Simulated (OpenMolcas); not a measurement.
**Ag3+: moving the ligands**

Ag3+ with 6 ligands (hydrogen cyanide (N-bound)) in octahedral coordination (Oh) at 2.13 Å. Ligand basis ANO-RCC-VDZP.

```
Program             : OpenMolcas 26.06
Method              : SS-CASPT2, IPEA 0.25 Eh, imaginary shift 0.1 Eh (closed shells correlated: 4s 4p and the ligand valence shells)
Basis               : ANO-RCC-VDZP [6s5p3d1f]
Scalar Hamiltonian  : DKH2, point nucleus
Active space        : 8 electrons in 5 orbitals (4d)
State averaging     : 2S+1 = 3 even, 10 roots; 2S+1 = 1 even, 15 roots
Spin-orbit coupling : state interaction with AMFI integrals over the reference wave functions
```

Runs around this geometry, states (labels of O, the rotations of Oh). Energies in cm-1 above the lowest state or level, χT in cm3 K/mol.

```json
{"R (Å)": "2.1", "Ground state": "3A2", "First state of that spin": "3T2 28040", "First gap with spin-orbit (degeneracies)": "4550 (3, 2)", "χT at 300 K": "1.165", "First state of another spin": "1E 4580"}
{"R (Å)": "2.13", "Ground state": "3A2", "First state of that spin": "3T2 25550", "First gap with spin-orbit (degeneracies)": "4420 (3, 2)", "χT at 300 K": "1.183", "First state of another spin": "1E 4450"}
{"R (Å)": "2.24", "Ground state": "3A2", "First state of that spin": "3T2 21270", "First gap with spin-orbit (degeneracies)": "3480 (3, 2)", "χT at 300 K": "1.224", "First state of another spin": "1E 3500"}
```

Taking the first state of the same spin as R^-n, n = -ln(21270 / 28040) / ln(2.24 / 2.1) = 4.3 between the shortest and longest distance.

Roots that are degenerate in the reference are averaged as groups; the widest CASPT2 spread within a group is 1700 cm-1 (the 3-fold group of multiplicity 1 near 28700 cm-1 above the lowest state of its run, R = 2.13). Shifts and gaps below about the spread of the groups concerned are not significant. Over all roots computed the reference weight is 0.51 to 0.56 in R = 2.1, 0.50 to 0.56 in R = 2.13, 0.44 to 0.56 in R = 2.24; the roots of lowest weight are the least certain, and an intruder state may touch them. Real 4d8 and 5d8 ions are as a rule square planar and diamagnetic. Ligand-to-metal charge-transfer states are missing. With no ligand orbital active B as a rule stays too high, so bands that hang on it stand too high and its fall with covalency is understated. With one d shell and no ligand orbital active, 10Dq can be off by a tenth or more. No π* orbital is active, which lowers the field, and the bond length is a model value, so 10Dq can be off either way by tens of per cent, and charge-transfer states below the high d-d states are missing. The least metal-like active orbital is 71 % on the metal (Löwdin) and no ligand orbital is active, so the numbers are rough (holds for R = 2.1; R = 2.13). The least metal-like active orbital is 72 % on the metal (Löwdin) and no ligand orbital is active, so the numbers are rough (holds for R = 2.24). No measured value stands beside these numbers; the geometry is a model, was not optimised and need not be the one that this ion takes.

Run times: 3 timed runs behind this (inputs of 19 atoms) took 4.7 to 8.6 min of wall time each, on one thread of AMD EPYC 9R45 (Zen 5) or Arm Neoverse V1. Launch command: `OMP_NUM_THREADS=1 MOLCAS_MEM=2457 MOLCAS_PROJECT=a pymolcas a.inp > a.log`. The hosts were shared with other jobs.
